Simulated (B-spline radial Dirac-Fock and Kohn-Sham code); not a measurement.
Photoelectron lines of Ac³⁺ at 156 eV

System: actinium as Ac³⁺ in the configuration [Xe] 4f14 5d10 6s2 6p6.

Input of the calculation (task.json; shells as n, l, electrons):

```json
{"items": [{
  "Z": 89,
  "q": 3,
  "cfg": [[1, 0, 2], [2, 0, 2], [2, 1, 6], [3, 0, 2], [3, 1, 6], [3, 2, 10], [4, 0, 2], [4, 1, 6], [4, 2, 10], [4, 3, 14], [5, 0, 2], [5, 1, 6], [5, 2, 10], [6, 0, 2], [6, 1, 6]],
  "A": 227,
  "rrms": 5.6697,
  "do": ["binding", "quiet", "photo"],
  "hv": [30.4, 35.9, 63.4, 136.0, 156.0, 896.0, 1350.0, 2680.0, 3000.0, 4680.0, 4790.0, 4860.0, 7950.0, 8110.0, 8500.0, 18100.0, 20700.0, 30800.0, 42400.0, 44500.0, 60800.0, 73700.0, 93000.0, 125000.0]
}]}
```

Command: `python xray_run.py task.json out`

Model: independent-particle photoionisation in a Dirac-Hartree-Slater potential with a Latter tail, all multipoles, thresholds from Dirac-Fock ΔSCF. Program: a radial B-spline solver. The asymmetry parameter β is from the dipole term alone. Kinetic energies are from the vacuum level.

The last column is dσ/dΩ = σ/(4π) · [1 + β P₂(cos θ)] at θ = 0° from the polarisation vector of linearly polarised light.

```tsv
subshell	electrons	binding (eV)	kinetic (eV)	σ (kb)	β	dσ/dΩ (kb/sr)
5d3/2	4	114.8	41.24	638	1.64	134
5d5/2	6	108.5	47.46	689	1.92	160
6s	2	70.47	85.53	40.3	0.73	5.55
6p1/2	2	51.31	104.7	57.1	0.62	7.35
6p3/2	4	43.86	112.1	100	-0.29	5.71
```

Branching ratios of the spin-orbit partners (statistical value in brackets): 5d 1.08 (1.50), 6p 1.76 (2.00).

At such low photon energies correlation between channels can change these cross sections by tens of per cent.

Run: 8.1 s of CPU time on 1 thread of Neoverse-V1 (shared host), peak memory 0.47 GiB.
